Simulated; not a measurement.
Ligand-field states of [Co(mal)2]2- (C6H4CoO8²⁻) at its r2SCAN-D4/def2-SVP geometry (relaxed as a doublet).

```
atom    x (Å)    y (Å)    z (Å)
 Co1  -0.0006  -0.0035   0.0020
  O2   1.5997  -0.9969   0.3338
  C3   2.4678  -0.7159   1.2415
  O4   3.4835  -1.3753   1.4817
  C5   2.1734   0.5596   2.0580
  C6   0.7724   0.5402   2.6822
  O7   0.6281   0.6581   3.9004
  O8  -0.2001   0.4087   1.8380
  H9   2.2113   1.4132   1.3539
 H10   2.9371   0.6899   2.8382
 O11   0.1992  -0.4160  -1.8337
 C12  -0.7716  -0.5417  -2.6807
 O13  -0.6242  -0.6588  -3.8986
 C14  -2.1747  -0.5566  -2.0611
 C15  -2.4664   0.7171  -1.2409
 O16  -3.4797   1.3804  -1.4809
 O17  -1.6002   0.9913  -0.3293
 H18  -2.2188  -1.4127  -1.3603
 H19  -2.9362  -0.6809  -2.8445
```

CASSCF(7,5) on the Co 3d shell in def2-SVP, averaged with equal weights over 10 quartets and 12 doublets, then SC-NEVPT2; no spin–orbit coupling. The space holds no ligand orbitals and no second d shell, so covalent complexes are described poorly.

Estimate the states' energies above the lowest.


```tsv
state	CASSCF (cm⁻¹)	NEVPT2 (cm⁻¹)
quartet 1	0	0
quartet 2	556	1147
quartet 3	801	715
quartet 4	1047	1496
quartet 5	8847	9238
quartet 6	9021	9376
quartet 7	14991	17352
quartet 8	24472	24681
quartet 9	24957	25361
quartet 10	36682	36965
doublet 1	8258	4599
doublet 2	9546	5008
doublet 3	10037	5703
doublet 4	16191	13094
doublet 5	18895	18161
doublet 6	20097	18629
doublet 7	20716	19626
doublet 8	22308	20994
doublet 9	22903	21434
doublet 10	23208	22338
doublet 11	23309	22033
doublet 12	24007	21815
```
The lowest NEVPT2 state is a quartet. Hardware: 2 threads of AMD EPYC 7R13 on a shared host and a share (18 GiB) of an NVIDIA H100 80GB HBM3. Wall time 3.2 min, peak host memory 1.9 GiB.
